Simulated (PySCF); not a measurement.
A species of formula C6H10O3Si has this rotational fingerprint, computed with PBE0/pcSseg-1 in PySCF (dipole) on a GFN2-xTB geometry, gas phase:

```
Rotational constants : A = 1826, B = 826.6, C = 732.1 MHz
Dipole components    : |μa| = 0.67 D, |μb| = 0.98 D, |μc| = 0.59 D
Inertial defect      : -197.83 u·Å²
κ                    : -0.83
```

Question: Which candidate fits, each taken in the one conformer that was computed?
A. `[O:1]=[CH:2][C@@H:3]1[CH2:4][SiH2:5][C@@H:6]([C:7](=[O:8])[OH:9])[CH2:10]1` with O1–C2–C3–C4 6°, Si5–C6–C7–O8 94°, C6–C7–O9–H 178°, C2–C3–C4–Si5 -159°, C3–C4–Si5–C6 14°, C4–Si5–C6–C7 -107°, Si5–C6–C10–C3 -36°
B. `[CH3:1][C:2](=[O:3])[C@@H:4]1[CH2:5][C@:6]1([SiH3:7])[O:8][CH:9]=[O:10]` with C1–C2–C4–C5 -163°, C5–C6–O8–C9 162°, C6–O8–C9–O10 -1°
C. `[CH3:1][O:2][CH2:3][C@@H:4]1[CH2:5][C:6](=[O:7])[SiH2:8][C:9]1=[O:10]` with C1–O2–C3–C4 -177°, O2–C3–C4–C5 62°, C3–C4–C5–C6 -68°, C4–C5–C6–O7 147°, C5–C6–Si8–C9 11°, C6–Si8–C9–O10 -169°

Answer: B. It is CC(=O)[C@@H]1C[C@]1([SiH3])OC=O, an asymmetric top, point group C1. The candidates at the same level (rigid rotor, commonest isotopes):

| SMILES | A (MHz) | B (MHz) | C (MHz) | μa (D) | μb (D) | μc (D) | Δ (u·Å²) | point group | rotor |
| --- | --- | --- | --- | --- | --- | --- | --- | --- | --- |
| O=C[C@@H]1C[SiH2][C@@H](C(=O)O)C1 | 2136 | 744.5 | 619.2 | 2.71 | 0.44 | 0.65 | -99.20 | C1 | asymmetric top |
| CC(=O)[C@@H]1C[C@]1([SiH3])OC=O | 1826 | 826.6 | 732.1 | 0.67 | 0.98 | 0.59 | -197.83 | C1 | asymmetric top |
| COC[C@@H]1CC(=O)[SiH2]C1=O | 1298 | 1200 | 932.4 | 0.87 | 2.66 | 1.09 | -268.24 | C1 | asymmetric top |

`O=C[C@@H]1C[SiH2][C@@H](C(=O)O)C1` has A 17 % too high; `COC[C@@H]1CC(=O)[SiH2]C1=O` has B 45 % too high. No structure here is proved a minimum.

Cost: 3 timed runs behind this (PBE0/pcSseg-1 NMR shielding; inputs of 20 atoms) took 78 s to 2.7 min of wall time each, on one thread of Arm Neoverse N1 or Intel Xeon at 2.5 GHz. The hosts were shared, so the times are rough.
